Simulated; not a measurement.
Coupled-cluster diagnostics for GeC₄⁺.

Geometry of the doublet (B3LYP-D4/def2-SVP):

Cartesian coordinates in Å:
```
Ge 0.016 0.010 -0.009
C -1.281 -0.893 0.834
C 1.252 0.868 -0.806
C 2.189 1.525 -1.425
C -2.176 -1.509 1.406
```

Correlated methods freeze 13 core orbitals; core or outer-core shells of Ge are correlated, in sets that lack core-valence functions. Another isomer (doublet) lies 4.52 eV lower at PBE0-D4/def2-TZVP; other spin states weren't run for this one.

Question: Estimate the CCSD(T) correlation energy, the shares of MP2 and (T), T1 and the reference's ⟨S²⟩ for: charge 1, doublet, own geometry in def2-TZVPP; and the rough time on 4 threads of Intel Xeon 6975P-C on a shared host.

Answer: 
```tsv
state	basis	correlation (eV)	MP2 share (%)	(T) share (%)	T1	⟨S²⟩ (pure)	wall time	remarks
charge 1, doublet, own geometry	def2-TZVPP	-21.393	88.1	6.3	0.055	1.57 (0.75)	41 s	large T1, spin-contaminated
```
Customary marks for T1 are 0.02 (closed shells), 0.045 (open shells) and about 0.05 (3d metals). T1 exceeds 0.02 in 1 of 1 rows and 0.045 in 1; the higher it lies, the less the single-reference result can be trusted.
